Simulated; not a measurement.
Results at the PBE0-D4/def2-TZVP geometry: size of the dipole moment (B3LYP/def2-TZVPP) 0.89 D; LUMO energy (PBE/def2-TZVPP) -2.30 eV; HOMO energy (PBE/def2-TZVPP) -4.73 eV.

Each molecule was computed in one conformer, which needn't be the lowest.

Q: Which molecule gave them?
A. `Cl[SiH2]C1=CS1`
B. `C/N=C(\C)BO`
C. `C=CB(S)Cl`
D. `O/C=[N]/[GaH2]`

A: A. The others give `C/N=C(\C)BO`: 1.43, -2.24, -5.32; `O/C=[N]/[GaH2]`: 0.20, -1.95, -6.01; `C=CB(S)Cl`: 0.63, -2.73, -6.77.

B3LYP here is the variant with VWN-RPA as its local correlation; programs differ in this.

Wall times of runs on species here: PBE0-D4/def2-TZVP vibrational analysis (3 runs), 52 s to 4 min each. They ran on 2 to 4 threads of various AMD EPYC, Arm Neoverse and Intel Xeon processors. Shared hosts; development build.
